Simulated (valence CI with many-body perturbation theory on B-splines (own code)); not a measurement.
## Energy levels of Mc XXXV

Method: valence CI with perturbative core correlation (CI+MBPT): three valence electrons over a frozen Dirac-Fock core [Xe] 4f14 5d10, a basis of 7 s, 7 p, 7 d, 7 f, 4 g, 2 h functions for each j, with the one-electron correlation potential Σ1, the two-electron term Σ2, the three-electron term Σ3, Breit, model QED; selected CI, second order for the rest, scaled by the run's own slope (own B-spline code, finite nucleus).

The last digits are not significant, and no measured levels were compared; by estimate large intervals hold to a few tenths of a per cent, small ones and those within an open d or f shell to about a per cent. Excitations out of the core, of the other parity, are not computed and may begin above about 173 eV (a cautious bound); beyond it only levels of the ground parity were kept, without lifetimes. The start configuration was taken from a lighter ion of the sequence.

Levels 1 to 45 of 148, with energies above the lowest level, (5f5/2^3) J=9/2. "Leading %" is the weight of the configuration and term that name the level; weights of strongly mixed levels are sums over their largest components and can fall short. In the jj column 3d3/2^4 stands for four electrons in 3d with j = 3/2. Lifetimes count E1, E2, E3, M1 and M2 decay at the calculated energies, and are blank where another channel may lead or the interval is too uncertain; long ones can be off by a factor of two.

```
No.  Configuration  Term     J  E (cm⁻¹)  Leading %  Lifetime      g              Leading jj
  1            5f3   4I°   9/2       0.0         59            0.815          5f5/2^3 (98 %)
  2            5f3   2D°   3/2     28575         43            0.804          5f5/2^3 (98 %)
  3            5f3   4G°   5/2     47841         42    205 ms  0.804          5f5/2^3 (96 %)
  4            5f3   4I°  11/2     78223         87   70.4 μs  0.979    5f5/2^2 5f7/2 (99 %)
  5            5f3   2G°   9/2     93937         35    115 μs  0.997    5f5/2^2 5f7/2 (97 %)
  6            5f3   4F°   5/2    103930         64    131 μs  0.997    5f5/2^2 5f7/2 (99 %)
  7            5f3   4S°   3/2    104600         36    142 μs  1.267    5f5/2^2 5f7/2 (99 %)
  8            5f3   2K°  13/2    105090         55   3.49 ms  1.004    5f5/2^2 5f7/2 (94 %)
  9            5f3   2G°   7/2    106530         52    420 μs  0.988    5f5/2^2 5f7/2 (99 %)
 10            5f3   4G°   7/2    118820         55    111 μs  1.070    5f5/2^2 5f7/2 (97 %)
 11            5f3   2L°  15/2    119620         47   40.4 ms  1.021    5f5/2^2 5f7/2 (96 %)
 12            5f3   4D°   5/2    127090         39    113 μs  1.095    5f5/2^2 5f7/2 (98 %)
 13            5f3   4D°   1/2    127670         65    149 μs  0.230    5f5/2^2 5f7/2 (99 %)
 14            5f3   4D°   3/2    127830         43    317 μs  1.051    5f5/2^2 5f7/2 (97 %)
 15            5f3   2I°  11/2    130190         44   1.77 ms  1.039    5f5/2^2 5f7/2 (98 %)
 16            5f3   2H°   9/2    140400         37   2.20 ms  1.071    5f5/2^2 5f7/2 (89 %)
 17            5f3   4I°  13/2    169390         66   43.7 μs  1.050    5f5/2 5f7/2^2 (95 %)
 18            5f3   4D°   7/2    181850         41    192 μs  1.223    5f5/2^2 5f7/2 (68 %)
 19            5f3   2H°   9/2    184370         41   51.8 μs  1.074    5f5/2 5f7/2^2 (98 %)
 20            5f3   4I°  15/2    189110         50   97.2 μs  1.079    5f5/2 5f7/2^2 (90 %)
 21            5f3   2H°  11/2    189910         65   88.8 μs  1.097    5f5/2 5f7/2^2 (96 %)
 22            5f3   2G°   7/2    190160         40   67.5 μs  1.087    5f5/2 5f7/2^2 (87 %)
 23         5f2 6s    4H   7/2    191330         82   25.9 μs  0.706       5f5/2^2 6s (99 %)
 24            5f3   4S°   3/2    192850         39   55.8 μs  1.282    5f5/2 5f7/2^2 (98 %)
 25         5f2 6s    4H   9/2    201820         43   6.68 μs  0.982       5f5/2^2 6s (98 %)
 26            5f3   2D°   5/2    202590         68   86.9 μs  1.176    5f5/2 5f7/2^2 (98 %)
 27            5f3   4G°   9/2    203180         45   62.2 μs  1.099    5f5/2 5f7/2^2 (94 %)
 28            5f3   2P°   1/2    209630         65   90.8 μs  0.426    5f5/2 5f7/2^2 (99 %)
 29         5f2 6s    4F   3/2    209940         72   1.41 μs  0.528       5f5/2^2 6s (96 %)
 30            5f3   2I°  11/2    211050         36    109 μs  1.088    5f5/2 5f7/2^2 (97 %)
 31            5f3   2I°  13/2    214290         85    155 μs  1.053    5f5/2 5f7/2^2 (99 %)
 32         5f2 6s    4F   5/2    217570         40    840 ns  1.060       5f5/2^2 6s (97 %)
 33            5f3   2D°   3/2    218190         46   48.9 μs  1.004    5f5/2 5f7/2^2 (98 %)
 34            5f3   2L°  17/2    218580        100    169 μs  1.055   5f5/2 5f7/2^2 (100 %)
 35            5f3   2F°   5/2    223510         49   39.5 μs  0.978    5f5/2 5f7/2^2 (98 %)
 36            5f3   2F°   7/2    232850         34   83.9 μs  1.151    5f5/2 5f7/2^2 (81 %)
 37            5f3   2G°   9/2    242400         75    117 μs  1.076    5f5/2 5f7/2^2 (91 %)
 38            5f3   2F°   7/2    251840         52   43.4 μs  1.057    5f5/2 5f7/2^2 (92 %)
 39         5f2 6s    4P   1/2    262050         60   4.92 μs  2.210       5f5/2^2 6s (95 %)
 40            5f3   2K°  15/2    267800         50   42.4 μs  1.098          5f7/2^3 (94 %)
 41         5f2 6s    4H  11/2    279590         85   4.05 μs  1.122   5f5/2 5f7/2 6s (99 %)
 42            5f3   2G°   9/2    280540         50   41.0 μs  1.117          5f7/2^3 (94 %)
 43            5f3   2F°   5/2    282030         49   61.7 μs  1.021    5f5/2 5f7/2^2 (72 %)
 44         5f2 6s    4H   9/2    282240         53   3.03 μs  1.035   5f5/2 5f7/2 6s (98 %)
 45         5f2 6s    4F   7/2    285410         82   1.61 μs  1.164  5f5/2 5f7/2 6s (100 %)
```

Where two levels of one J and parity lie close, their mixing, g and order are uncertain.

The ionisation energy to 5f2 3H_4 of the next ion comes out as 1024.4 eV. All 148 levels together are meant to be complete up to 1392500 cm⁻¹.

The calculation behind this took 96 s (wall time) on one thread of Intel Xeon at 2.3 GHz. The host was shared, so the time is rough.
